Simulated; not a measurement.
Results of a calculation; reference values are marked as such.
Species: the fermium ion Fm64+. Configuration: [Kr]. Code: a radial shooting solver on a logarithmic mesh with Libxc functionals. Model: non-relativistic Kohn-Sham, PBE, spin-polarised, spherical densities, point nucleus; relativity is left out, which matters for an element this heavy.

Unscreened Slater integrals over Kohn-Sham orbitals (eV). They are taken over the spin-up orbitals.

F0(4p,4p): 84.849
F2(4p,4p): 44.102
F0(4p,4s): 83.971
G1(4p,4s): 55.982
F0(4p,3d): 107.63
F2(4p,3d): 31.180
G1(4p,3d): 10.003
G3(4p,3d): 10.162
F0(4p,3p): 104.81
F2(4p,3p): 34.244
G0(4p,3p): 9.1029
G2(4p,3p): 11.033
F0(4s,4s): 83.197
F0(4s,3d): 105.33
G2(4s,3d): 9.3515
F0(4s,3p): 102.71
G1(4s,3p): 10.638
F0(3d,3d): 197.73
F2(3d,3d): 102.42
F4(3d,3d): 66.303
F0(3d,3p): 179.81
F2(3d,3p): 85.708
G1(3d,3p): 88.162
G3(3d,3p): 59.803
F0(3p,3p): 169.34
F2(3p,3p): 85.385

Time and hardware: the run behind this took 0.12 s on one thread (processor not recorded).
